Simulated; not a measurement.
All-electron atom: the iron ion Fe4+ in [Ar] 3d4. Method: non-relativistic Kohn-Sham, r2SCAN, spin-polarised, spherical densities, point nucleus; open shells are filled with parallel spins first; meta-GGA in the generalised Kohn-Sham scheme; computed with a radial shooting solver on a logarithmic mesh with Libxc functionals.

Normalised radial functions P(r) = r R(r), r in bohr:

```
   r/bohr * 3p down, o 3d up, + 4s up (the largest magnitude, 1.18, reaches the edge; | marks zero, & curves that meet)
 0.004207                             &+
 0.005434                             &+
 0.007019                             & +
  0.00914                             & +
  0.01181                             o*+
  0.01525                             o* +
  0.01986                             o* +
  0.02565                             o *+
  0.03314                             o  &
   0.0428                             o  + *
  0.05574                             o +    *
    0.072                             |&       *
    0.093                           + | o         *
   0.1211                         +   |  o          *
   0.1564                       +     |    o        *
   0.2021                       +     |       o  *
    0.261                         +   |    *     o
   0.3399                        *    |+              o
   0.4391             *               |      +            o
   0.5672     *                       |         +            o
   0.7385  *                          |       +               o
    0.954      *                      +                    o
    1.232              *    +         |               o
    1.592            +        *       |         o
    2.073           +              *  |    o
    2.677                +           *| o
    3.459                      +      *o
    4.504                           + &
    5.818                             &
```

3p down: eigenvalue -115.22 eV, 1 radial node at r = 0.299 bohr, <r> = 0.837 bohr, 90 % of the charge inside 1.28 bohr. 3d up: eigenvalue -66.143 eV, 0 radial nodes, <r> = 0.906 bohr, 90 % of the charge inside 1.48 bohr. 4s up (empty): eigenvalue -42.703 eV, 3 radial nodes at r = 0.0773, 0.320, 0.961 bohr, <r> = 2.08 bohr, 90 % of the charge inside 3.00 bohr.

Cost: the calculation behind this took 0.11 s (wall time) on one thread (processor not recorded).
